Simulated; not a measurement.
## Energy profile

The step: CH₇NSSi ([CH3][SiH]([NH2])[SH]) → CH₄SSi ([CH3][SiH][S]) + NH₃ (still joined by a long Si–N bond); bonds formed: N2–H4; bonds broken: S3–H4; bonds weakened to dative contacts: Si1–N2 (atoms numbered as in the saddle structure below).

Si1  (-0.492, 0.279, -0.410)
N2  (1.296, 0.707, -0.356)
S3  (-0.252, -0.509, -2.300)
H4  (1.102, 0.110, -1.537)
H5  (-1.234, 1.560, -0.258)
C6  (-0.893, -0.839, 1.023)
H7  (1.890, 0.234, 0.314)
H8  (1.548, 1.687, -0.409)
H9  (-0.786, -0.320, 1.979)
H10  (-0.251, -1.723, 1.017)
H11  (-1.927, -1.184, 0.938)
(Å)

Electronic energies by CCSD(T) at an estimated basis limit (MP2 extrapolated from triple and quadruple zeta, plus CCSD(T) − MP2 in triple zeta), on PBE0-D4/def2-TZVP structures; CH$_{7}$NSSi, closed shell; no counterpoise correction. Computed with an electronic-structure code (basis: def2-TZVPP and def2-QZVPP); correlated methods freeze the cores. Extrapolation: Hartree–Fock as exp(−7.88 √X), correlation as X^−2.97.

Q: Give the profile in eV, counted from the start structure. (To be estimated.)

A: The calculation gives:
```tsv
point	eV
start structure	0.000
saddle	1.234
end structure	0.508
separated: CH$_{4}$SSi (linked as [CH3][SiH][S]; Si1, S3, H5, C6, H9, H10, H11; singlet) + NH$_{3}$ (N2, H4, H7, H8; singlet)	1.682
```

The T1 diagnostic stays at or below 0.016.

For scale, one of the runs: CCSD(T)/def2-TZVPP, 244 basis functions, launched by `dft run in.yaml --threads 4 --pin off --events-out ev --progress --plain --max-ram 9574MiB`. Hardware: 4 CPU threads of an Intel Xeon 6975P-C, shared host. Wall time 24 s; peak host memory 5 GiB.
